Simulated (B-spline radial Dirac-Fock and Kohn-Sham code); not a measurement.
## Energy-loss ionisation edge N2 (4p1/2) of Pu

System: the free plutonium atom, configuration 1s2 2s2 2p6 3s2 3p6 3d10 4s2 4p6 4d10 4f14 5s2 5p6 5d10 5f6 6s2 6p6 7s2. Model: the first Born approximation with generalised oscillator strengths from a Dirac-Hartree-Slater potential (longitudinal and transverse terms; continuum final states only, so no white lines or fine structure). Program: a radial finite-basis atomic code. The edge is taken at 1380.0 eV (tabulated value).

Input file task.json (cfg lists n, l and occupation; rrms is the nuclear radius in fm):

```json
{"items": [{
  "Z": 94,
  "q": 0,
  "cfg": [[1, 0, 2], [2, 0, 2], [2, 1, 6], [3, 0, 2], [3, 1, 6], [3, 2, 10], [4, 0, 2], [4, 1, 6], [4, 2, 10], [4, 3, 14], [5, 0, 2], [5, 1, 6], [5, 2, 10], [5, 3, 6], [6, 0, 2], [6, 1, 6], [7, 0, 2]],
  "A": 244,
  "rrms": 5.8948,
  "do": "eels",
  "beams": [[60, 5], [80, 5], [80, 10], [80, 20], [80, 100], [100, 5], [100, 10], [100, 20], [100, 50], [120, 20], [200, 5], [200, 20], [200, 100], [300, 5]],
  "edges": {"N2": 1380.0}
}]}
```

Run with: `python xray2_run.py task.json out`

Generalised oscillator strength df/dE of the whole subshell in 10⁻³ per eV, against momentum transfer:

| q (1/a₀) | 30 eV above | 65 eV above | 80 eV above | 150 eV above |
| --- | --- | --- | --- | --- |
| 0.0400 | 0.194 | 0.192 | 0.192 | 0.190 |
| 0.0695 | 0.194 | 0.192 | 0.192 | 0.190 |
| 0.121 | 0.194 | 0.192 | 0.192 | 0.191 |
| 0.210 | 0.195 | 0.192 | 0.192 | 0.191 |
| 0.365 | 0.195 | 0.193 | 0.193 | 0.191 |
| 0.634 | 0.197 | 0.195 | 0.195 | 0.194 |
| 1.10 | 0.203 | 0.201 | 0.202 | 0.201 |
| 1.91 | 0.217 | 0.219 | 0.220 | 0.223 |
| 3.33 | 0.247 | 0.258 | 0.266 | 0.297 |
| 5.78 | 0.308 | 0.331 | 0.355 | 0.458 |
| 10.0 | 0.290 | 0.305 | 0.321 | 0.406 |
| 17.5 | 0.0439 | 0.0458 | 0.0472 | 0.0554 |
| 30.3 | 0.00124 | 0.00130 | 0.00131 | 0.00138 |

As q goes to zero the values tend to the optical oscillator strength. At 150 eV above the edge the largest value on this grid is at q = 5.78 per a₀; a free electron at rest would take up the loss of 1530 eV at q = 10.6 per a₀, where the Bethe ridge forms once the loss is well above the edge energy.

Values without a named source are computed, but for edge energies of neutral atoms, which are taken from tables.
